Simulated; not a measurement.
Values are calculated unless marked as measured or tabulated.
All-electron atom: Md I in [Rn] 5f13 7s2. Level of theory: scalar-relativistic Kohn-Sham, PBE, spin-unpolarised, spherical densities, finite nucleus; Fermi nuclear charge, rms radius 5.89 fm (estimated from 0.836 A^(1/3) + 0.57 fm) (a radial shooting solver on a logarithmic mesh with Libxc functionals).

Normalised radial functions P(r) = r R(r), r in bohr:

```
   r/bohr * 5p, o 5d, + 6p (the largest magnitude, 1.52, reaches the edge; | marks zero, & curves that meet)
0.0004964                             &
0.0008282                             &
 0.001371                             &
 0.002288                             &*
 0.003787                             &*
 0.006319                             o+*
  0.01054                             o + *
  0.01745                             |o +   *
  0.02912                             |  &    *
   0.0486                             |+*    o
  0.08044                   *     +   |         o
   0.1342                        *  + |o
   0.2222               o             |     +        *
   0.3708                         *+  |o
   0.6186  *                    +     |                       o
    1.024                   *         |           + o
    1.709                            *| o            +
    2.851                             &    +
     4.72                             &
    7.876                             &
    13.04                             &
    21.75                             &
```

5p: eigenvalue -292.26 eV, 3 radial nodes at r = 0.0526, 0.150, 0.351 bohr, <r> = 0.632 bohr, 90 % of the charge inside 0.897 bohr. 5d: eigenvalue -141.57 eV, 2 radial nodes at r = 0.138, 0.368 bohr, <r> = 0.729 bohr, 90 % of the charge inside 1.06 bohr. 6p: eigenvalue -25.292 eV, 4 radial nodes at r = 0.0524, 0.149, 0.337, 0.747 bohr, <r> = 1.59 bohr, 90 % of the charge inside 2.32 bohr.

Time and hardware: the run behind this needed 0.2 s of wall time on one thread (processor not recorded).
